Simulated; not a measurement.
Harmonic frequencies (cm⁻¹) at PBE0-D4/def2-TZVP from the program: 42, 83, 101, 138, 152, 214, 263, 365, 429, 483, 615, 737, 784, 791, 857, 880, 908, 1147, 1181, 1211, 1355, 1479, 1491, 1500, 2163, 2955, 3020, 3087, 3121, 3136.

Each molecule was computed in one conformer, which needn't be the lowest.

Problem. Which molecule is it?
A. `CO[SiH]1[CH2][Al]1[F]`
B. `CSCN`
C. `C[SiH2]OC(=N)F`
D. `SB[CH2][GaH2]`

Solution. A.

Wall times of runs on species here: PBE0-D4/def2-TZVP vibrational analysis (4 runs), 88 s to 4.7 min each. They ran on 2 to 4 threads of Arm Neoverse V1 or Intel Xeon Platinum 8488C. Shared hosts; development build.
